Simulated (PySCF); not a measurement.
## Gas-phase XPS of `FC(F)(F)[CH]([GeH3])[GeH3]`, computed

Compound: C₂H₇F₃Ge₂.
Bonds: F1–C2, C2–F3, C2–F4, C2–C5, C5–Ge6, C5–Ge7. Hydrogens: H8 on C5; H9, H10, H11 on Ge6; H12, H13, H14 on Ge7.

Method used: delta-SCF UKS SCAN, pcX-2 on the ionised atom, pcseg-1 elsewhere, spin-free X2C in PySCF. Each binding energy is the total energy of the core-ionised species, with the hole localised on one atom, minus that of the ground state; both are solved self-consistently, so orbital relaxation is included.

Question: Give the core binding energies atom by atom.

Answer: 
```tsv
atom(s)	bonded to	level	binding energy (eV)	above the level's lowest (eV)	count
F1/F3/F4	C	F 1s	693.73	0.00	3
C2	3 F and C	C 1s	298.03	+7.21	1
C5	C, H and 2 Ge	C 1s	290.82	0.00	1
```

Lowest listed C 1s: C5, bonded to C, H and 2 Ge. Highest, 7.21 eV above it: C2, bonded to 3 F and C. Summing the Pauling electronegativity differences to the bonded atoms, each weighted by its formal bond order, gives -1.43 for the lowest site and +4.29 for the highest.

Question: Which effective nuclear charge Zeff reproduces each element's mean 1s value in the hydrogen-like formula E = 13.606 eV × Zeff²?

Answer: C (Z = 6): mean 294.4 eV, Zeff = 4.65, Z − Zeff = 1.35; F (Z = 9): mean 693.7 eV, Zeff = 7.14, Z − Zeff = 1.86. Means run over the listed sites, weighted by atom count.

Topologically equivalent atoms share the value of their first member; where this conformer doesn't relate them by symmetry, their own values could differ. No level of germanium is listed. Geometry: PBE0-D3(BJ)/def2-SVP; no solvent, vibrations or thermal averaging.

Shape of the structure used: `[F:1][C:2]([F:3])([F:4])[CH:5]([GeH3:6])[GeH3:7]`: F1–C2–C5–Ge6 -63°.

The PySCF run behind this (14 atoms in its input) took 97 s of wall time on one thread of Arm Neoverse N1, with a peak memory of 0.72 GiB. The host was shared with other jobs, which can slow a run.
